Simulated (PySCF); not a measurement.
C₂H₁₀Cl₂O₂Si₃. Atoms are numbered in the order given.

```xyz
19

Si    -2.7976     1.2075     0.5316
O     -2.2254    -0.2493    -0.0255
Si    -0.9069    -1.1715    -0.4149
C     -1.3740    -2.3632    -1.7610
C     -0.2056    -1.9659     1.1196
O      0.2633    -0.1328    -1.0561
Si     1.4872     0.8040    -0.5320
Cl     3.1069    -0.3718    -0.0162
Cl     0.8852     1.8300     1.1688
H     -4.2757     1.2145     0.3541
H     -2.4774     1.3791     1.9768
H     -2.2028     2.3325    -0.2434
H     -1.7257    -1.8181    -2.6509
H     -2.1827    -3.0324    -1.4268
H     -0.5110    -2.9821    -2.0537
H      0.0269    -1.1979     1.8744
H      0.7259    -2.5076     0.8916
H     -0.9226    -2.6750     1.5629
H      1.8955     1.7693    -1.5646
```

Geometry optimised at B3LYP-D3(BJ)/def2-SVP. This is a generated structure with no PubChem entry under its InChIKey; it may be hypothetical. One conformer was computed; it need not be the lowest.

These are B3LYP/def2-SVP run with PySCF values and carry that method's errors.

ESP charges are fitted to the potential on shells at 1.4 to 2.0 van der Waals radii. Atomic charges (e):

```
atom  Mulliken  ESP fit  Löwdin  meta-Löwdin    IAO
----  --------  -------  ------  -----------  -----
Si1       0.61     0.41    0.50         0.76   0.87
O2       -0.56    -0.45   -0.34        -0.80  -0.85
Si3       0.82     0.97    0.65         1.28   1.44
C4       -0.22    -0.70   -0.25        -0.55  -0.72
C5       -0.27    -0.62   -0.26        -0.56  -0.72
O6       -0.55    -0.35   -0.33        -0.79  -0.85
Si7       0.79     0.20    0.34         1.01   1.13
Cl8      -0.24    -0.10   -0.06        -0.27  -0.31
Cl9      -0.25    -0.11   -0.06        -0.28  -0.31
H10      -0.12    -0.09   -0.11        -0.12  -0.15
H11      -0.11    -0.08   -0.11        -0.12  -0.15
H12      -0.12    -0.07   -0.11        -0.12  -0.15
H13       0.05     0.17    0.04         0.12   0.15
H14       0.05     0.17    0.04         0.11   0.15
H15       0.05     0.17    0.04         0.11   0.15
H16       0.05     0.14    0.04         0.11   0.15
H17       0.05     0.14    0.04         0.11   0.15
H18       0.05     0.15    0.04         0.11   0.15
H19      -0.07     0.04   -0.09        -0.10  -0.13
```

Computed Mayer and Wiberg (Löwdin basis) orders of the bonds:
```csv
bond,Mayer,Wiberg
Si1–O2,1.02,1.23
O2–Si3,1.07,1.24
Si3–C4,1.00,1.01
Si3–C5,1.01,1.01
Si3–O6,0.92,1.11
O6–Si7,1.16,1.35
Si7–Cl8,1.09,1.32
Si7–Cl9,1.04,1.29
Si1–H10,0.93,0.97
Si1–H11,0.93,0.97
Si1–H12,0.93,0.97
C4–H13,0.96,0.96
C4–H14,0.96,0.96
C4–H15,0.95,0.96
C5–H16,0.95,0.96
C5–H17,0.95,0.96
C5–H18,0.95,0.96
Si7–H19,0.91,0.94
```
